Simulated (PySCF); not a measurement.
Intended: CH5NTe (SMILES C[Te]N), singlet, at a GFN2-xTB geometry (all electrons, no relativity), PySCF with CASSCF(8,9)/STO-3G.

The PySCF input:
```python
from pyscf import gto, scf, mcscf
import numpy

mol = gto.M(
    atom='''
Te    0.095049   -0.062731    0.367039
C     0.180361    1.647870   -0.964980
H    -0.813044    1.906612   -1.310615
H     0.818035    1.433381   -1.813880
H     0.592972    2.477015   -0.407373
N    -0.702389   -1.402912   -0.957249
H    -0.103160   -1.528468   -1.763124
H    -1.602776   -1.093379   -1.300421
''',
    basis='sto-3g',
    charge=0,
    spin=0,
    verbose=3,
)

mf = scf.RHF(mol)
mf.kernel()
mc = mcscf.CASSCF(mf, 9, 8)
mc.fix_spin_(ss=0.0)
mc.max_cycle_macro = 1
mc.kernel()
occ = numpy.linalg.eigvalsh(mc.fcisolver.make_rdm1(mc.ci, mc.ncas, mc.nelecas))[::-1]
ss = mc.fcisolver.spin_square(mc.ci, mc.ncas, mc.nelecas)[0]
print('natural occupations', occ.round(4), ' <S^2>', round(ss, 4))
```

What the program printed (banner, timings and long lists left out):

```
converged SCF energy = -6641.16393142545
CASSCF energy = -6641.20869247087
CASCI E = -6641.20869247087  E(CI) = -11.6859909801733  S^2 = 0.0000000
natural occupations [1.9970e+00 1.9905e+00 1.9635e+00 1.9570e+00 4.3400e-02 4.0800e-02
 7.1000e-03 3.0000e-04 2.0000e-04]  <S^2> 0.0
```

Question: Diagnose this run.

Answer: max_cycle_macro is too small. The orbital optimisation stops unconverged after one macro-iteration, so the printed CASSCF energy, -6641.20869 Eh, is too high. None of the lines shown warns of this; check `mc.converged`. Mend: leave the default.
```diff
 mc.fix_spin_(ss=0.0)
-mc.max_cycle_macro = 1
 mc.kernel()
```
The mended run converges to -6641.24840 Eh.
